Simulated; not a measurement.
The numbers below are computed, except where a source is named.
Fm XX, 81 electrons, occupied as [Hg] 5f1 (the NIST ground configuration). Level of theory: scalar-relativistic Kohn-Sham, LDA (Slater exchange, VWN5 correlation), spin-polarised, spherical densities, finite nucleus; open shells are filled with parallel spins first (spin-orbit coupling, left out, can overturn this in heavy ions); Fermi nuclear charge, rms radius 5.89 fm (estimated from 0.836 A^(1/3) + 0.57 fm) (a radial shooting solver on a logarithmic mesh with Libxc functionals).

Unscreened Slater integrals over Kohn-Sham orbitals (cm^-1). They are taken over the spin-up orbitals.

integral    value
F0(5f,5f)  247500
F2(5f,5f)  129250
F4(5f,5f)   87647
F6(5f,5f)   65756
F0(5f,6s)  210470
G3(5f,6s)   52010
F0(5f,5d)  263190
F2(5f,5d)  136180
F4(5f,5d)   92151
G1(5f,5d)  168900
G3(5f,5d)  107390
G5(5f,5d)   77974
F0(5f,5p)  274140
F2(5f,5p)  137180
G2(5f,5p)  124430
G4(5f,5p)   86097
F0(6s,6s)  190790
F0(6s,5d)  218600
G2(6s,5d)   38423
F0(6s,5p)  223950
G1(6s,5p)   23937
F0(5d,5d)  283260
F2(5d,5d)  150610
F4(5d,5d)  103750
F0(5d,5p)  297590
F2(5d,5p)  157110
G1(5d,5p)  197460
G3(5d,5p)  125490
F0(5p,5p)  315210
F2(5p,5p)  169830

Derived for the open shells (J is the average intra-shell exchange parameter used in DFT+U). 5f: F4/F2 = 0.678, F6/F2 = 0.509, J = (286 F2 + 195 F4 + 250 F6)/6435 = 10960 cm^-1.

Cost: the calculation behind this took 0.29 s of wall time on one thread (processor not recorded).
